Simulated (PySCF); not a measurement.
Zero-point energy (kcal/mol) of eight silicon and germanium compounds: PBE-D3(BJ) beside r2SCAN-D4, computed with PySCF for isolated molecules in the bases named; differences from unrounded values. The eight are the first of their class met in an unordered collection, after screening for sound electronic states; none was chosen by its value. Each level has its own optimised geometry.

| molecule | basis | r2SCAN-D4 | PBE-D3(BJ) | difference |
|---|---|---|---|---|
| C2H9ClOSi2, SMILES C[SiH2][Si@H](OC)Cl | def2-SVP | 67.07 | 65.29 | -1.78 |
| 4,5-dihydro-1,3-oxazol-2-ylsilane (C3H7NOSi), SMILES [SiH3]C1=NCCO1 | def2-SVP | 60.13 | 58.47 | -1.66 |
| C₂H₆GeO₂, SMILES C=C[O][GeH2][OH] | def2-SVP | 47.65 | 46.35 | -1.30 |
| C2H12OSi3, SMILES [SiH2]([SiH2]OCC)[SiH3] | def2-SVP | 81.20 | ? | ? |
| C₂H₈N₂Si, SMILES C=C[SiH](N)N | def2-SVP | 64.32 | 62.87 | -1.45 |
| Se(Br)(OSiH3) (BrH₃OSeSi), SMILES [SiH3]O[Se]Br | def2-SVP | 18.89 | 18.27 | -0.62 |
| CH5FN2Si2, SMILES F[Si@H]1N[SiH2]N=C1 | def2-SVP | 41.82 | ? | ? |
| H4OSe2Si, SMILES O[SiH]([SeH])[SeH] | def2-SVP | 25.12 | ? | ? |

Complete the blanks. (Estimate from the structure and the level; the computed values follow.)


- H4OSe2Si, SMILES O[SiH]([SeH])[SeH], PBE-D3(BJ): 24.35
- H4OSe2Si, SMILES O[SiH]([SeH])[SeH], difference: -0.77
- C2H12OSi3, SMILES [SiH2]([SiH2]OCC)[SiH3], PBE-D3(BJ): 78.99
- C2H12OSi3, SMILES [SiH2]([SiH2]OCC)[SiH3], difference: -2.20
- CH5FN2Si2, SMILES F[Si@H]1N[SiH2]N=C1, PBE-D3(BJ): 40.61
- CH5FN2Si2, SMILES F[Si@H]1N[SiH2]N=C1, difference: -1.22

PBE-D3(BJ) lies below r2SCAN-D4 in 8 and above it in 0 of the eight; the mean signed difference is -1.38 and the largest -2.20 kcal/mol.
